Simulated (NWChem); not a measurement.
System: CH$_{5}$F$_{2}$InO; SMILES of its parts CO.[F][InH][F]

```xyz
10

In     0.0414    -0.6490    -0.2301
H      0.0337    -1.6469    -1.5964
F      1.6072    -0.1192     0.8376
F     -1.5397    -0.3517     0.9631
C      0.2912     2.5771    -0.0247
O     -0.5920     1.5430    -0.4531
H     -0.2874     3.4469     0.3199
H      0.8898     2.8788    -0.8941
H      0.9649     2.2174     0.7674
H     -1.2497     1.3362     0.2466
```
Atoms are numbered in this order, from 1.

Computed with NWChem. Geometry: optimised at PBE0/def2-SVP. Not confirmed as a minimum by frequencies. def2 effective core potentials on In; no spin-orbit coupling. Vertical excitations in the gas phase.

What does the run give for PBE/def2-SVP, full TDDFT? Quantities: lowest excitation, singlet (eV); oscillator strength of that lowest state; lowest state with f > 0.02, singlet (eV); orbital gap (eV).


```json
{
  "lowest excitation, singlet (eV)": "5.79",
  "oscillator_strength_of_that_lowest_state": "0.006",
  "lowest state with f > 0.02, singlet (eV)": "5.99",
  "orbital gap (eV)": "5.65"
}
```
